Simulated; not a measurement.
A set of 12 reactions (ligand exchange), with CCSD(T)/CBS values in kJ/mol:

```csv
reaction,ΔE
`[BH2][GaH][SiH2]C` + `O=[C](O)[GeH3]` → `BO[C](=O)[GeH3]` + `C[SiH2][GaH2]`,-113.7
`[CH3][GaH][CH]=O` + `C=N` → `C=[N][GaH][CH3]` + `C=O`,-52.8
`C[CH](C)[GaH2]` + `[OH][SbH2]` → `[GaH2][O][SbH2]` + `CCC`,-106.7
`CS[SiH](N)F` + `N[SiH2]N` → `N[SiH2]N[SiH](N)F` + CH₃SH,-17.7
`[BH2][AlH][SiH3]` + `OC[SiH](F)F` → `BOC[SiH](F)F` + `[AlH2][SiH3]`,-175.3
`BO[SiH2][GeH3]` + H₂S → `[SH][GeH3]` + `BO[SiH3]`,-28.7
`N[CH]([SiH3])[GeH3]` + `[NH2][Zn][OH]` → `[NH2][Zn][O][SiH3]` + `N[CH2][GeH3]`,-112.7
`[F][AlH][CH](F)[SiH3]` + CH₃OH → `C[O][AlH][F]` + `FC[SiH3]`,-148.7
`BO` + `N[SiH](F)F` → `BN[SiH](F)F` + H₂O,6.1
`[OH][Al]([SH])[AlH][F]` + `CN[SiH3]` → `C[N]([SiH3])[AlH][F]` + `[OH][AlH][SH]`,-89.2
`N[SiH2][NH][GeH2][NH2]` + `N[SiH](O)S` → `N[SiH2]S[SiH](N)O` + `[NH2][GeH2][NH2]`,-11.8
`[SiH3]C#C[SiH2]Cl` + `CC(N)=O` → `CC(=O)N[SiH2]Cl` + `C#C[SiH3]`,-29.2
```

Computed with an electronic-structure code on PBE0-D4/def2-TZVP structures; ΔE is electronic, products minus reactants. CCSD(T)/CBS adds triple-zeta CCSD(T) − MP2 to the extrapolated MP2 energy (def2 sets, frozen cores). This one scheme is used for every species. DFT in def2-TZVPP. B3LYP here is the variant with VWN-RPA as its local correlation; programs differ in this. Elements past krypton have def2 core potentials. For Ga, Ge, Sb outer-core shells are correlated without core-valence functions, which leaves a few kJ/mol of doubt a bond. Scalar relativity is left out up to krypton. Each species was taken in one conformer, which may not be the lowest.

Q: Give the mean, mean absolute and largest difference (level minus CCSD(T)/CBS, kJ/mol) for: PBE-D4, r2SCAN-D4, PBE0-D4, B3LYP-D4, ωB97X-V, B2PLYP, PBE, PBE0, SCS-MP2/def2-TZVPP, CCSD/def2-TZVPP, CCSD(T)/def2-TZVPP, SCS-MP2/def2-QZVPP, HF/CBS(def2), CCSD/CBS(def2). (Best estimate.)

A: The calculation gave: 
```json
{"level": "PBE-D4", "mean": "7.4", "mean absolute": "10.0", "largest": "17.6"}
{"level": "r2SCAN-D4", "mean": "0.6", "mean absolute": "3.2", "largest": "-7.9"}
{"level": "PBE0-D4", "mean": "4.6", "mean absolute": "6.4", "largest": "14.4"}
{"level": "B3LYP-D4", "mean": "-1.0", "mean absolute": "3.1", "largest": "6.6"}
{"level": "ωB97X-V", "mean": "0.1", "mean absolute": "2.2", "largest": "6.3"}
{"level": "B2PLYP", "mean": "-2.7", "mean absolute": "5.7", "largest": "-11.0"}
{"level": "PBE", "mean": "8.1", "mean absolute": "10.1", "largest": "21.4"}
{"level": "PBE0", "mean": "5.2", "mean absolute": "6.4", "largest": "17.6"}
{"level": "SCS-MP2/def2-TZVPP", "mean": "-5.2", "mean absolute": "7.3", "largest": "-10.1"}
{"level": "CCSD/def2-TZVPP", "mean": "-1.9", "mean absolute": "3.8", "largest": "-8.2"}
{"level": "CCSD(T)/def2-TZVPP", "mean": "-1.6", "mean absolute": "2.6", "largest": "-5.2"}
{"level": "SCS-MP2/def2-QZVPP", "mean": "-4.6", "mean absolute": "6.2", "largest": "-10.0"}
{"level": "HF/CBS(def2)", "mean": "-8.5", "mean absolute": "15.5", "largest": "-39.8"}
{"level": "CCSD/CBS(def2)", "mean": "-0.3", "mean absolute": "1.6", "largest": "-5.1"}
```

The largest T1 diagnostic in the set is 0.017, for `[NH2][Zn][OH]` (customary mark 0.02).

CCSD(T)/CBS is a level of theory with its own doubt, and the functionals carry their triple-zeta basis error, so these figures describe this set and don't rank the functionals.

Wall-clock times of runs on species here (3 to 14 atoms): PBE-D4/def2-TZVPP single point (48 runs), 0.2 to 39 s each on 2 to 4 threads, plus one NVIDIA H100 GPU for 4 of the runs; B3LYP-D4/def2-TZVPP single point (48 runs), 0.25 to 57 s each on 2 to 4 threads, plus one NVIDIA H100 GPU for 4 of the runs; wB97X-V/def2-TZVPP single point (48 runs), 0.45 to 18 s each on 2 to 4 threads, plus one NVIDIA H100 GPU for 4 of the runs; CCSD(T)/def2-QZVPP single point (11 runs), 1.4 to 87 s each on 2 to 4 threads, plus one NVIDIA H100 GPU for 4 of the runs; PBE0-D4/def2-TZVP relaxation (48 runs), 0.6 s to 4.2 min each on 2 to 4 threads, plus one NVIDIA H100 GPU for 4 of the runs; PBE0-D4/def2-TZVP vibrational analysis (36 runs), 0.8 s to 5.9 min each on 2 to 4 threads. They ran on various AMD EPYC, Arm Neoverse and Intel Xeon processors (where recorded). Some hosts and some GPUs were shared, so the times are rough. The program was a development build.
